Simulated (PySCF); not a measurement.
In(H)(F)2(HOMe) (CH5F2InO), SMILES CO.[F][InH][F] (of its parts, which are bonded in the computed structure), neutral, multiplicity 1.

Geometry: r2SCAN-D4/def2-SVP. The structure was generated by enumeration; whether it is a known compound was not checked. The def2 effective core potentials stand for the cores of In; spin–orbit coupling is left out.

The numbers are results of PySCF with M06-2X/def2-TZVP, not measurements.

The molecule is in vacuum.

* **total energy**: -506.17870 hartree
* **highest occupied level**: -10.99 eV
* **lowest empty level**: -0.34 eV
* **orbital gap**: 10.65 eV
* **dipole moment**: 2.90 D
* **quadrupole, principal values (traceless, Buckingham form, about the centre of nuclear charge)**: -11.03, -4.23, 15.26 D·Å
* **mean static polarisability**: 48.2 bohr³ (7.14 Å³)
* **polarisability, principal values**: 43.0, 45.6, 56.0 bohr³
